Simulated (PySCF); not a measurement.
Order these species by their calculated properties.

Species are written as SMILES; each is one conformer at its optimised geometry, gas phase, non-relativistic unless stated; the electronic structure was computed with PySCF and density fitting.

Dipoles, sizes and rotational constants follow the conformer. The torsions of the flexible species, by atom-mapped SMILES:
- `[CH3:1][C@@H:2]([F:3])[C:4]([F:5])([F:6])[CH2:7][F:8]`: C1–C2–C4–F5 -51°, C2–C4–C7–F8 -51°
- `[CH3:1][CH:2]([CH:3]([F:4])[F:5])[CH:6]([F:7])[F:8]`: C1–C2–C3–F4 -60°, C1–C2–C6–F7 180°
- `[CH3:1][C@:2]([F:3])([CH2:4][F:5])[CH:6]([F:7])[F:8]`: C1–C2–C4–F5 -170°, C1–C2–C6–F7 68°
- `[CH2:1]=[CH:2][C@@H:3]1[CH2:4][Si@@H:5]([OH:6])[SiH2:7]1`: C1–C2–C3–C4 -138°, H–O6–Si5–C4 47°
- `[CH2:1]=[C:2]=[C:3]([CH3:4])[C:5](=[CH2:6])[F:7]`: C2–C3–C5–C6 180°
- `[CH3:1][C:2]([CH3:3])([F:4])[C:5]([F:6])([F:7])[F:8]`: C1–C2–C5–F6 57°
- `[O:1]=[C:2]([Cl:3])/[CH:4]=[CH:5]/[Cl:6]`: O1–C2–C4–C5 0°
- `[CH3:1][O:2][SiH2:3]/[C:4]([CH3:5])=[CH:6]\[F:7]`: C1–O2–Si3–C4 180°, O2–Si3–C4–C5 -2°
- `[F:1][CH2:2][C@@H:3]([F:4])[C@H:5]([F:6])[CH2:7][F:8]`: F1–C2–C3–F4 -83°, C2–C3–C5–F6 171°, C3–C5–C7–F8 38°

The conformers of `O[SiH2][Si@H]1C=CCC1` and `C1CC12C[SiH2]O[SiH2]2` aren't listed.

Question: Rank by dipole moment, lowest first (CAM-B3LYP/def2-SVPD at GFN2-xTB geometries).
A. `CC(C(F)F)C(F)F`
B. `CC(C)(F)C(F)(F)F`
C. `C=C=C(C)C(=C)F`
D. `C[C@@H](F)C(F)(F)CF`
E. `C[C@](F)(CF)C(F)F`
F. `C=C[C@@H]1C[Si@H]([SiH2]1)O`

Answer: D (0.51 D), A (0.72 D), F (1.23 D), C (1.76 D), E (2.38 D), B (2.75 D).

By how much do the two ends of that ranking differ?

By 2.24 D, between `CC(C)(F)C(F)(F)F` and `C[C@@H](F)C(F)(F)CF`.

Question: Rank by static isotropic polarisability, lowest first (CAM-B3LYP/def2-SVPD at GFN2-xTB geometries).
A. `C=C[C@@H]1C[Si@@H](O)[SiH2]1`
B. `C(C(F)=C)(C)=C=C`
C. `C1CC12C[SiH2]O[SiH2]2`
D. `FC[C@@H](F)[C@H](F)CF`
E. `O[SiH2][Si@H]1C=CCC1`
F. `O=C(Cl)/C=C/Cl`
G. `CO[SiH2]/C(C)=C\F`

Answer: D (52.1 au), F (71.8 au), G (78.5 au), B (80.2 au), C (92.3 au), E (101.8 au), A (105.3 au).

Give the two extremes of that set as polarisability volumes in Å³.

`FC[C@@H](F)[C@H](F)CF`: 7.71 Å³; `C=C[C@@H]1C[Si@@H](O)[SiH2]1`: 15.61 Å³.

Question: Rank by lowest singlet excitation, highest first (TDDFT CAM-B3LYP/def2-SVPD at GFN2-xTB geometries).
A. `CC(C(F)F)C(F)F`
B. `C([C@@H](F)[C@H](F)CF)F`
C. `C1=C[Si@H]([SiH2]O)CC1`
D. `CO[SiH2]/C(C)=C\F`
E. `O=C(Cl)/C=C/Cl`
F. `C=C=C(C)C(=C)F`
G. `CC(C)(F)C(F)(F)F`
H. `C1CC12C[SiH2]O[SiH2]2`

Answer: G (9.85 eV), A (9.53 eV), B (9.33 eV), H (6.98 eV), D (6.87 eV), C (5.80 eV), F (5.60 eV), E (4.47 eV).

Give the two extremes of that set as wavelengths.

`O=C(Cl)/C=C/Cl`: 277 nm; `CC(C)(F)C(F)(F)F`: 126 nm.

Question: Rank by lowest triplet excitation (Tamm–Dancoff), highest first (TDA CAM-B3LYP/def2-SVPD at GFN2-xTB geometries).
A. `C=C=C(C)C(=C)F`
B. `C[C@@H](F)C(F)(F)CF`
C. `CC(C)(F)C(F)(F)F`
D. `O=C(Cl)/C=C/Cl`

Answer: C (9.50 eV), B (8.81 eV), A (3.44 eV), D (3.33 eV).

By how much do the two ends of that ranking differ?

By 6.17 eV, between `CC(C)(F)C(F)(F)F` and `O=C(Cl)/C=C/Cl`.

Question: Rank by HOMO energy, highest first (CAM-B3LYP/def2-SVPD at GFN2-xTB geometries).
A. `O[SiH2][Si@H]1C=CCC1`
B. `O=C(Cl)/C=C/Cl`
C. `FC[C@@H](F)[C@H](F)CF`
D. `CO[SiH2]/C(C)=C\F`
E. `C1CC12C[SiH2]O[SiH2]2`

Answer: A (-8.49 eV), D (-8.60 eV), E (-9.16 eV), B (-9.78 eV), C (-11.13 eV).

Give the two extremes of that set in hartree.

`FC[C@@H](F)[C@H](F)CF`: -0.409 Eh; `O[SiH2][Si@H]1C=CCC1`: -0.312 Eh.

Question: Rank by HOMO–LUMO gap, lowest first (CAM-B3LYP/def2-SVPD at GFN2-xTB geometries).
A. `CO[SiH2]/C(C)=C\F`
B. `CC(C(F)F)C(F)F`
C. `C=C=C(C)C(=C)F`
D. `O=C(Cl)/C=C/Cl`
E. `FC[C@@H](F)[C@H](F)CF`
F. `C1C2([SiH2]O[SiH2]C2)C1`
G. `[SiH2](O)[Si@@H]1CCC=C1`
H. `FC(F)(C(C)(C)F)F`

Answer: D (8.20 eV), C (8.32 eV), G (8.85 eV), A (9.66 eV), F (10.10 eV), E (12.33 eV), B (12.54 eV), H (12.75 eV).

Give the two extremes of that set in kcal/mol.

`O=C(Cl)/C=C/Cl`: 189 kcal/mol; `CC(C)(F)C(F)(F)F`: 294 kcal/mol.

Cost: 11 timed runs behind this (TDDFT CAM-B3LYP/def2-SVPD; inputs of 8 to 17 atoms) took 19 s to 2.1 min of wall time each (median 1.7 min), on one thread of various Arm Neoverse and Intel Xeon processors (where recorded). Some hosts were shared with other jobs, which can slow a run.
